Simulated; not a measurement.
Results of a calculation; reference values are marked as such.
Species: Tm2+. Configuration: [Kr] 4d10 4f13 5s1 5p6 6s1 (not the ground configuration). Code: a radial shooting solver on a logarithmic mesh with Libxc functionals. Model: scalar-relativistic Kohn-Sham, LDA (Slater exchange, Perdew-Wang correlation), spin-polarised, spherical densities, finite nucleus; open shells are filled with parallel spins first (spin-orbit coupling, left out, can overturn this in heavy ions); Fermi nuclear charge, rms radius 5.2256 fm.

Local quantities along the radius. ELF = 1/(1 + alpha^2) is the electron localisation function; alpha = (tau - tau_W)/tau_unif compares the Pauli kinetic energy density with that of the uniform gas (summed over spins). tau is taken from the large components.

| r (bohr) | ELF | alpha |
|---|---|---|
| 0.0008468 | 0.999 | 0.02340 |
| 0.001148 | 0.999 | 0.02418 |
| 0.001543 | 0.999 | 0.02573 |
| 0.002091 | 0.999 | 0.02851 |
| 0.002834 | 0.999 | 0.03320 |
| 0.003841 | 0.998 | 0.04118 |
| 0.005205 | 0.997 | 0.05535 |
| 0.006998 | 0.993 | 0.08141 |
| 0.009485 | 0.982 | 0.1371 |
| 0.01285 | 0.933 | 0.2670 |
| 0.01742 | 0.746 | 0.5834 |
| 0.02342 | 0.428 | 1.157 |
| 0.03174 | 0.340 | 1.392 |
| 0.04302 | 0.562 | 0.8821 |
| 0.0583 | 0.740 | 0.5927 |
| 0.07902 | 0.617 | 0.7886 |
| 0.1062 | 0.349 | 1.367 |
| 0.144 | 0.534 | 0.9343 |
| 0.1951 | 0.732 | 0.6050 |
| 0.2645 | 0.406 | 1.209 |
| 0.3556 | 0.332 | 1.420 |
| 0.4819 | 0.703 | 0.6500 |
| 0.6531 | 0.596 | 0.8233 |
| 0.8851 | 0.332 | 1.419 |
| 1.2 | 0.434 | 1.142 |
| 1.613 | 0.471 | 1.059 |
| 2.186 | 0.200 | 1.997 |
| 2.962 | 0.247 | 1.745 |
| 4.015 | 0.790 | 0.5154 |
| 5.397 | 0.937 | 0.2588 |
| 7.315 | 0.890 | 0.3516 |

On this mesh the ELF has minima near r = 0.027, 0.11, 0.31, 0.89, 2.5 bohr, which separate the shells, and maxima near 0.058 (0.74), 0.20 (0.73), 0.48 (0.70), 1.4 (0.50), 5.4 (0.94).

Cost: the calculation behind this needed 0.28 s (wall time) on one thread of Arm Neoverse V1. The host was shared with other jobs.
